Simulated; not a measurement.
An input meant for Ti(C5H4vinyl)Cl3 (C7H7Cl3Ti) (charge 0, singlet; atoms displaced at random, 0.08 Å in each coordinate).

```yaml
crystal:
  periodic: [false, false, false]
  atoms:
    - {symbol: Ti, position_ang: [-0.245388, 0.761702, -1.311965]}
    - {symbol: C, position_ang: [0.246924, -0.317259, 0.527179]}
    - {symbol: C, position_ang: [1.308648, -1.532575, 0.604929]}
    - {symbol: C, position_ang: [0.549703, -2.599649, 0.501315]}
    - {symbol: C, position_ang: [0.938287, 1.067388, 0.715245]}
    - {symbol: C, position_ang: [-0.254394, 1.923195, 0.658382]}
    - {symbol: C, position_ang: [-1.394723, 1.222870, 0.592273]}
    - {symbol: C, position_ang: [-1.139992, -0.098308, 0.751526]}
    - {symbol: H, position_ang: [2.074961, -1.367997, 0.538162]}
    - {symbol: H, position_ang: [1.247845, -3.602174, 0.602789]}
    - {symbol: H, position_ang: [-0.577181, -2.792641, 0.506700]}
    - {symbol: H, position_ang: [1.998812, 1.396167, 0.701687]}
    - {symbol: H, position_ang: [-0.233399, 3.175091, 0.611618]}
    - {symbol: H, position_ang: [-2.301578, 1.748931, 0.496963]}
    - {symbol: H, position_ang: [-1.923300, -0.967406, 0.628712]}
    - {symbol: Cl, position_ang: [1.908455, 0.715244, -2.311048]}
    - {symbol: Cl, position_ang: [-1.327352, 2.485319, -2.298803]}
    - {symbol: Cl, position_ang: [-1.153206, -1.078613, -2.266601]}
basis:
  gaussian: {orbitals: def2-SVP}
hamiltonian: {xc: {name: TPSS}, dispersion: d3bjatm}
scf: {lower_state_search: off}
```

```sh
$ dft run in.yaml --threads 4 --pin off --events-out ev --progress --plain --max-ram 6963MiB
```

Shortened log:

```
Error: YAML parse error: error: line 24 column 19: hamiltonian.xc: no functional is named "TPSS"; the names, which are not case-sensitive, are SVWN5, SPW92, PBE, PBE0, PBEsol, revPBE, revPBE0, RPBE, rPW86-PBE, HSE06, wPBEh, LC-wPBE, HISS, HF, BLYP, B3LYP, B3LYP5, BHLYP, CAM-B3LYP, r2SCAN, r2SCANh, r2SCAN0, r2SCAN50, B97, wB97, wB97X, wB97X-V, B97M-V, wB97M-V, B2PLYP, B2GP-PLYP, PBE0-DH, PBE-QIDH
22 | basis:
23 |   gaussian: {orbitals: def2-SVP}
24 | hamiltonian: {xc: {name: TPSS}, dispersion: d3bjatm}
25 | scf: {lower_state_search: off}
```

In this input the method's name isn't one that the program takes here. The input was rejected before any iteration.

Time and hardware: the run behind this (18 atoms in its input) lasted 0.05 s of wall time on 4 threads of Arm Neoverse V1. The host was shared, so the time is rough. The program was a development build.
